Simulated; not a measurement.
The iron ion Fe+, configuration [Ar] 3d6 4s1.

Calculated with a radial shooting solver on a logarithmic mesh with Libxc functionals: scalar-relativistic Kohn-Sham, r2SCAN, spin-polarised, spherical densities, finite nucleus; open shells are filled with parallel spins first; meta-GGA in the generalised Kohn-Sham scheme; Fermi nuclear charge, rms radius 3.7377 fm.

Energy parts (Ry):
total: -2545.06113
kinetic: 2575.62096
electron-nucleus: -6071.06289
Hartree: 1061.96564
exchange-correlation: -111.58484

Orbitals (lengths in bohr, moments of r in powers of bohr; r(max) is where P^2 peaks; r(90%) holds 90 % of the orbital's charge):
orbital,occ.,eigenvalue (Ry),<1/r>,<r>,r(max),r(90%)
1s up,1,-516.7767,25.97,0.05846,0.03827,0.104
1s down,1,-516.7753,25.97,0.05847,0.03827,0.104
2s up,1,-61.56592,5.571,0.2666,0.2222,0.413
2s down,1,-61.38697,5.582,0.2661,0.2220,0.412
2p up,3,-52.42221,5.451,0.2356,0.1800,0.386
2p down,3,-52.28521,5.461,0.2351,0.1798,0.385
3s up,1,-7.91986,1.747,0.8097,0.6998,1.21
3s down,1,-7.50810,1.735,0.8134,0.7014,1.22
3p up,3,-5.32379,1.604,0.8568,0.7133,1.32
3p down,3,-4.91323,1.592,0.8621,0.7157,1.33
3d up,5,-1.30998,1.232,1.090,0.7120,1.89
3d down,1,-0.91372,1.191,1.153,0.7229,2.04
4s up,1,-0.98441,0.4904,2.644,2.263,3.92
4s down,0,-0.72987,0.4476,2.883,2.395,4.34

The highest occupied level is 3d down at -12.432 eV. The electron density at the nucleus is 1.52e+04 e/bohr^3 (large components only). The density falls to 0.001 e/bohr^3 at r = 3.84 bohr. Spin moment in Bohr magnetons: 5. Summed over all electrons, <r^2> = 24.89 bohr^2, which gives a Langevin (diamagnetic) susceptibility term of -19.7 x 10^-6 cm^3/mol. The spin density at the nucleus is 7.134 e/bohr^3 (1s 0.141, 2s -2.495, 3s 1.634, 4s 7.854). For comparison, the ionisation energy in NIST's Atomic Spectra Database is 16.199 eV (measured). In exact Kohn-Sham theory the highest level is minus the ionisation energy, but local and semilocal functionals leave it too shallow, through self-interaction and a potential that decays too fast; potentials with the right tail come closer.

Timing: the calculation behind this took 0.21 s of wall time on one thread (processor not recorded).
